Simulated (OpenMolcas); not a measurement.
**Exact exchange and the HOMO–LUMO gap of C2H4AlCl**

The species is C2H4AlCl (8 atoms), meant as a singlet with charge 0. As SMILES, `C=[CH][AlH][Cl]`. The shape is that of a PBE0-D4/def2-TZVP optimisation. This is one conformer, not always the lowest.

The HOMO–LUMO gap y, in eV, basis def2-SVP; a is the functional's share of exact exchange. Programs: OpenMolcas 26.06.

| functional | program | a | y (eV) |
| --- | --- | --- | --- |
| BLYP | OpenMolcas | 0 | 4.51 |
| r2SCAN | OpenMolcas | 0 | 5.01 |
| B3LYP | OpenMolcas | 0.2 | ? |
| PBE0 | OpenMolcas | 0.25 | 6.64 |
| BHLYP | OpenMolcas | 0.5 | 8.46 |

Question: Fit y = c + s·a to the known rows and predict B3LYP.

Answer: 
1. Means of the 4 rows: a = 0.1875, y = 6.155.
2. Σ(Δa)² = 0.17188, Σ(Δa·Δy) = 1.2738, so the slope is 1.2738/0.17188 = 7.411.
3. Intercept: 6.155 − (7.411) × 0.1875 = 4.765. The largest residual of the fit is 0.25.
4. B3LYP: 4.765 + (7.411) × 0.2 = 6.25 eV.

The run gave 6.19 eV, so the prediction is off by +0.06 eV, within the largest residual. Exact exchange lowers occupied levels and raises empty ones. The rows mix families of semi-local functionals, which the line can't see.

Timing: 5 timed runs behind this (inputs of 8 atoms) needed 33 to 47 s of wall time each (median 35 s), on one thread of Intel Xeon Platinum 8259CL (Skylake/Cascade Lake). Launch command of the longest: `pymolcas mol.input > mol.log`. The hosts were shared, so the times are rough.
